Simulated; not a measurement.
Two structures, one formula

The two ends of one reaction step of CH₅ClF₂Si, closed shell (PBE0-D4/def2-TZVP).

A:

```xyz
10
angstrom
Si -0.5790 -0.1051 -1.0003
Cl 0.2298 1.8877 2.6584
F -1.6862 -1.1997 -1.3145
F -1.2986 1.0043 -0.0928
H -0.2161 0.5519 -2.2709
H -0.5820 1.7120 1.6783
C 0.8137 -0.8469 -0.0619
H 1.3100 -1.6152 -0.6599
H 1.5503 -0.0835 0.1998
H 0.4580 -1.3055 0.8636
```

B:

```xyz
10
angstrom
Si -1.2632 1.1335 -1.0519
Cl -0.2947 2.4053 0.1793
F -0.2108 0.3977 -1.9675
F -2.0010 0.0388 -0.1891
H -2.2364 1.8390 -1.8892
H 1.4507 -0.2345 1.4969
C 1.2010 -1.1627 0.9835
H 1.4214 -1.0612 -0.0789
H 1.7918 -1.9782 1.3999
H 0.1411 -1.3778 1.1169
```

Program: an electronic-structure code. Basis: def2-TZVPP. Cores are frozen in the correlated methods. B3LYP uses VWN-RPA correlation.

Question: Which structure is lower at CCSD(T), and by how much? (An estimate is asked for; the value comes from the calculation.)

Answer: Computed: B, by 85.5 kJ/mol (electronic energy, against the other). By their contacts, A is a complex of CH₄F₂Si ([CH3][SiH]([F])[F]) + HCl and B is a complex of SiHClF₂ ([F][SiH]([F])[Cl]) + CH₄.

All methods give the same order:

```
      method  E(B) − E(A) (kJ/mol)
       SPW92                 -75.0
      PBE-D4                 -84.3
     BLYP-D4                 -86.2
   r2SCAN-D4                 -90.5
      B97M-V                 -91.8
     PBE0-D4                 -85.8
    B3LYP-D4                 -87.4
  r2SCAN0-D4                 -90.3
    BHLYP-D4                 -90.2
CAM-B3LYP-D4                 -85.2
     wB97X-V                 -87.1
     wB97M-V                 -87.5
      B2PLYP                 -88.7
    PBE-QIDH                 -88.1
  RPA on PBE                 -83.6
          HF                 -96.7
         MP2                 -89.5
        CCSD                 -85.8
     CCSD(T)                 -85.5
```

T1 diagnostic: at most 0.011.

Labels in which every atom is bracketed show which atoms are joined, not bond orders.

For scale, one of the runs: CCSD(T)/def2-TZVPP, 247 basis functions, launched by `dft run in.yaml --threads 8 --pin off --events-out ev --progress --plain --max-ram 19148MiB`. Time: 21 s of wall clock on 8 CPU threads of an Intel Xeon 6975P-C; the host was shared. Peak host memory: 5.7 GiB.
